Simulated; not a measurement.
Calculated with an electronic-structure code (gas phase, PBE0-D4/def2-TZVP geometries, no zero-point term in ΔE). CCSD(T)/CBS is the MP2 limit (def2-TZVPP, def2-QZVPP) plus CCSD(T) − MP2 in def2-TZVPP, frozen cores. This one scheme is used for every species. DFT in def2-TZVPP. Each species was taken in one conformer, which may not be the lowest.

Consider the substitution at a C–Si bond: `C[Si@H]1O[C@@H]1N` + `NBF` → `CNBF` + `NC1O[SiH2]1`.

`C[Si@H]1O[C@@H]1N`:

```xyz
12

C     1.238   -0.359   -1.738
Si    0.341    0.465   -0.344
O    -1.312    0.423   -0.306
C    -0.731   -0.367    0.858
N    -1.034    0.073    2.151
H     2.295   -0.490   -1.491
H     1.180    0.254   -2.641
H     0.803   -1.336   -1.955
H     0.965    1.759    0.038
H    -0.984   -1.417    0.717
H    -2.016   -0.027    2.377
H    -0.746    1.024    2.333
```

`NBF`:

Cartesian coordinates in Å:
```
N -0.722 -0.014 -0.096
B 0.649 -0.007 0.129
F 1.462 0.499 -0.805
H -1.375 -0.382 0.572
H -1.140 0.348 -0.936
H 1.125 -0.443 1.136
```

`CNBF`:

Z-matrix (Å, degrees):
```
C
N 1 1.443
H 1 1.094 2 111.7
H 1 1.090 2 109.1 3 119.3
H 1 1.094 2 111.7 3 -121.4
B 2 1.388 1 126.0 3 -119.3
H 2 1.009 1 115.3 3 60.7
F 6 1.340 2 119.2 1 -180.0
H 6 1.197 2 121.7 1 0.0
```

`NC1O[SiH2]1`:

Cartesian coordinates in Å:
```
N -0.115 1.360 0.725
C 0.473 0.391 -0.094
O -0.333 -0.120 -1.272
Si -0.010 -1.351 -0.216
H -0.231 2.250 0.256
H -0.996 1.076 1.128
H 1.453 0.700 -0.453
H 0.906 -2.430 -0.653
H -1.146 -1.876 0.579
```

```json
{"level": "B2PLYP", "ΔE (kJ/mol)": "84.6"}
{"level": "PBE-QIDH", "ΔE (kJ/mol)": "87.6"}
{"level": "PBE", "ΔE (kJ/mol)": "83.5"}
{"level": "BLYP", "ΔE (kJ/mol)": "80.1"}
{"level": "r2SCANh", "ΔE (kJ/mol)": "89.5"}
{"level": "RPA@PBE/def2-TZVPP", "ΔE (kJ/mol)": "76.7"}
{"level": "HF/def2-SVP", "ΔE (kJ/mol)": "68.1"}
{"level": "HF/def2-QZVPP", "ΔE (kJ/mol)": "79.1"}
```

(1) What does CCSD(T)/CBS give? (An estimate is asked.)

Largest T1 diagnostic among the species: 0.014.

## Answers

(1) The calculation gave: +86.8 kJ/mol. The listed levels differ from it by -2.2, 0.8, -3.3, -6.7, 2.7, -10.1, -18.7, -7.7 kJ/mol.

In def2-TZVPP, CCSD(T) changes the Hartree–Fock value by +5.5 kJ/mol (the triples alone add +0.5 kJ/mol) and MP2 changes it by +10.1 kJ/mol. Leaving LDA and LC-ωPBE aside and taking each functional with its dispersion term where it has one, the values, not all of them listed here, spread over 8.9 kJ/mol, from BLYP-D4 to B97M-V. At CCSD(T), def2-SVP lies −20.9 kJ/mol from the extrapolated value and def2-TZVPP −2.1 kJ/mol.

CCSD(T)/CBS has its own doubt, a few kJ/mol and more with outer-core shells, so smaller differences from it don't rank the levels.

Wall times of runs on species here (6 to 12 atoms): BLYP-D4/def2-TZVPP single point (4 runs), 0.4 to 2.2 s each on 2 to 4 threads; LC-wPBE/def2-TZVPP single point (3 runs), 1.6 to 2.9 s each on 2 to 4 threads; B97M-V/def2-TZVPP single point (4 runs), 1.1 to 9 s each on 2 to 4 threads; MP2/def2-QZVPP single point (2 runs), 13 to 21 s each on 2 to 4 threads; CCSD(T)/def2-TZVPP single point (4 runs), 3.1 to 77 s each on 2 to 4 threads, plus one NVIDIA H100 GPU for one of the runs; PBE0-D4/def2-TZVP vibrational analysis (4 runs), 11 s to 2 min each on 2 to 4 threads. They ran on AMD EPYC 7R13 or Arm Neoverse V1 (where recorded). Some hosts and some GPUs were shared with other jobs. The program was a development build.
